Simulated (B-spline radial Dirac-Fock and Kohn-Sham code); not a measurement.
X-ray scattering factor of Sg⁶⁰⁺

System: Sg⁶⁰⁺, configuration [Kr] 4d10 (predicted ground configuration).

Level of theory: Dirac-Fock orbitals of the configuration average with a finite nucleus; a radial atomic solver. f₀ is the Fourier transform of the spherical electron density, S the Waller-Hartree incoherent function, and s = sin θ/λ.

| s (Å⁻¹) | f₀ | S |
| --- | --- | --- |
| 0 | 46.000 | 0.000 |
| 0.05 | 45.969 | 0.025 |
| 0.1 | 45.878 | 0.101 |
| 0.15 | 45.726 | 0.226 |
| 0.2 | 45.515 | 0.400 |
| 0.25 | 45.245 | 0.620 |
| 0.3 | 44.920 | 0.884 |
| 0.35 | 44.539 | 1.190 |
| 0.4 | 44.106 | 1.535 |
| 0.45 | 43.624 | 1.915 |
| 0.5 | 43.095 | 2.327 |
| 0.6 | 41.908 | 3.235 |
| 0.7 | 40.573 | 4.228 |
| 0.8 | 39.118 | 5.280 |
| 0.9 | 37.573 | 6.365 |
| 1 | 35.968 | 7.463 |
| 1.1 | 34.331 | 8.557 |
| 1.2 | 32.689 | 9.635 |
| 1.4 | 29.488 | 11.715 |
| 1.6 | 26.520 | 13.682 |
| 1.8 | 23.885 | 15.543 |
| 2 | 21.629 | 17.311 |
| 2.5 | 17.544 | 21.349 |
| 3 | 15.023 | 24.743 |
| 3.5 | 13.197 | 27.437 |
| 4 | 11.578 | 29.559 |
| 5 | 8.675 | 32.774 |
| 6 | 6.622 | 35.222 |

f₀ starts at the number of electrons, 46, and has fallen to half at s ≈ 1.88 Å⁻¹. The sum of ⟨r²⟩ over the electrons is 1.659 bohr².

Values without a named source are computed, but for edge energies of neutral atoms, which are taken from tables.
